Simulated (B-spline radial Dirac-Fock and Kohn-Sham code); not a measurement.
# EELS cross sections of the Db N2 (4p1/2) edge

System: the free dubnium atom in the configuration [Rn] 5f14 6d3 7s2 (predicted ground configuration). Calculated with a radial B-spline solver, using the first Born approximation with generalised oscillator strengths from a Dirac-Hartree-Slater potential (longitudinal and transverse terms; continuum final states only, so no white lines or fine structure). The edge is taken at 2117.3 eV (orbital energy of the model).

Partial cross sections σ(β, Δ) in barn, integrated over a window Δ above the edge and up to the collection semi-angle β, for parallel illumination:

```csv
E₀ (kV),β (mrad),Δ = 25 eV,Δ = 50 eV,Δ = 100 eV,Δ = 200 eV,Δ = 300 eV
60,5,0.0997,0.202,0.396,0.752,1.06
60,20,1.14,2.33,4.63,8.92,12.8
80,5,0.133,0.268,0.525,0.994,1.41
80,10,0.466,0.943,1.85,3.53,5.02
100,5,0.166,0.334,0.653,1.23,1.75
100,50,3.36,6.97,14.3,29.2,43.2
100,100,6.00,12.3,25.7,57.2,87.4
120,5,0.198,0.399,0.780,1.47,2.09
120,50,3.32,6.89,14.1,29.2,43.3
200,10,0.847,1.72,3.39,6.52,9.35
200,20,1.63,3.35,6.72,13.2,19.2
200,50,3.27,6.74,13.9,29.6,44.4
200,100,5.08,10.4,21.8,49.4,76.4
300,50,?,?,?,?,?
```

Problem. Give the row for 300 kV and 50 mrad.

Solution. 3.32 b for 25 eV, 6.81 b for 50 eV, 14.1 b for 100 eV, 30.8 b for 200 eV, 46.6 b for 300 eV.
